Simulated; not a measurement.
Coulomb parameter of the 6d shell of the hassium ion Hs+ in the model configuration [Rn] 5f14 6d6 7s1, as a second difference U = [E(n + 0.25) + E(n - 0.25) - 2 E(n)] / (0.25)^2 with all orbitals relaxed. "Bare": the charge of the atom changes with n. "Screened": the 7s shell takes up the change at fixed total charge, which measures U(6d,6d) + U(7s,7s) - 2 U(6d,7s). Method: scalar-relativistic Kohn-Sham, SCAN, spin-unpolarised, spherical densities, finite nucleus; meta-GGA in the generalised Kohn-Sham scheme; Fermi nuclear charge, rms radius 5.97 fm (estimated from 0.836 A^(1/3) + 0.57 fm); computed with a radial shooting solver on a logarithmic mesh with Libxc functionals.

case,configuration,E - E(n) (eV)
start,[Rn] 5f14 6d6 7s1,0.000
bare +0.25,[Rn] 5f14 6d6.25 7s1,-3.036
bare -0.25,[Rn] 5f14 6d5.75 7s1,3.629
screened +0.25,[Rn] 5f14 6d6.25 7s0.75,0.550
screened -0.25,[Rn] 5f14 6d5.75 7s1.25,-0.538

U(bare) = 9.479 eV, U(screened by 7s) = 0.204 eV, against the Slater integral F0(6d,6d) = 12.425 eV with frozen orbitals.

Cost: 5 timed runs behind this took 0.23 s of wall time each, on one thread (processor not recorded).
